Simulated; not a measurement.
Charge is removed step by step from the 4f down level of neutral mendelevium, starting from [Xe] 4f(up 7, down 7) 5d10 5f13 6s2 6p6 7s2. Method: scalar-relativistic Kohn-Sham, PBE, spin-polarised, spherical densities, point nucleus; open shells are filled with parallel spins first (spin-orbit coupling, left out, can overturn this in heavy ions); computed with a radial shooting solver on a logarithmic mesh with Libxc functionals.

removed (e)  E - E(0) (eV)  eigenvalue (eV)  E minus straight line (eV)
0                    0.000          -592.38                       0.000
0.1                 59.334          -595.86                      -1.625
0.2                 119.02          -599.40                      -2.900
0.3                 179.06          -602.97                      -3.819
0.4                 239.46          -606.59                      -4.380
0.5                 300.22          -610.24                      -4.578
0.6                 361.35          -613.93                      -4.409
0.7                 422.85          -617.65                      -3.870
0.8                 484.72          -621.40                      -2.958
0.9                 546.97          -625.19                      -1.669
1                   609.60          -629.01                       0.000

Removing the whole electron costs 609.60 eV by Delta-SCF, against 592.38 eV from minus the eigenvalue at the starting occupation. Slater's transition state (half an electron removed) gives 610.24 eV. Integrating minus the eigenvalue over the occupation (Janak's theorem) gives 610.39 eV. In this scalar-relativistic scheme the density is built from large components alone, so the theorem holds only approximately. The mean slope of the eigenvalue, de/dn, is 36.6 eV per electron.

Run times: 11 timed runs behind this took 0.52 to 0.55 s of wall time each (median 0.53 s), on one thread (processor not recorded).
